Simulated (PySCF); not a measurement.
Isomers of C4HClN4, one GFN2-xTB conformer each. Single-point energies are computed at PBE0/pcSseg-1 (PySCF, gas phase, no added dispersion term), electronic only.

```csv
SMILES,GFN2-xTB relative energy (kcal/mol)
N#Cc1cc(Cl)nnn1,37.5
N#Cc1ncnc(Cl)n1,0.0
```

Q: What does PBE0/pcSseg-1 give for the same structures?

A: 
```
         SMILES  PBE0/pcSseg-1 E (Eh)  PBE0/pcSseg-1 (kcal/mol)  GFN2-xTB (kcal/mol)  point group
N#Cc1ncnc(Cl)n1            -831.55776                       0.0                  0.0           Cs
N#Cc1cc(Cl)nnn1            -831.48551                      45.3                 37.5           Cs
```

Both levels put the same isomer lowest. As drawn, the higher has an N–N linkage, which the lower lacks.

Q: Which frontier levels, dipoles and rotational constants go with these structures?

A: 
```tsv
SMILES	HOMO (eV, PBE0/pcSseg-1)	LUMO (eV)	dipole (D)	A, B, C (MHz)
N#Cc1ncnc(Cl)n1	-9.10	-3.25	3.11	3069, 967.2, 735.4
N#Cc1cc(Cl)nnn1	-8.15	-3.40	3.89	3258, 898.0, 704.0
```

Of two timed runs behind this (PBE0/pcSseg-1 NMR shielding; inputs of 10 atoms), the shorter took 22 s of wall time and the longer 73 s, on one thread (processor not recorded).
